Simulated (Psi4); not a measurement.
FNa (SMILES [F][Na]), singlet, geometry from GFN2-xTB (such geometries of metal compounds can be far from the true shape).

The Psi4 input:
```
memory 2 GB

molecule {
0 1
  Na   -0.00000000   -0.00000000   -0.78691227
  F     0.00000000    0.00000000    0.96178167
}

set basis 6-31g*

energy('tpss')
print_variables()
```

Problem. What nuclear repulsion energy does TPSS/6-31G* (Psi4 1.11) give?

Solution. 29.9587 Eh

Problem. What is the computed dipole moment (TPSS/6-31G*)?

Solution. 6.27 D

Problem. Estimate the total energy that TPSS/6-31G* returns for this input.

Solution. -262.155254 Ha

Problem. Predict the number of basis functions from TPSS/6-31G*.

Solution. 34
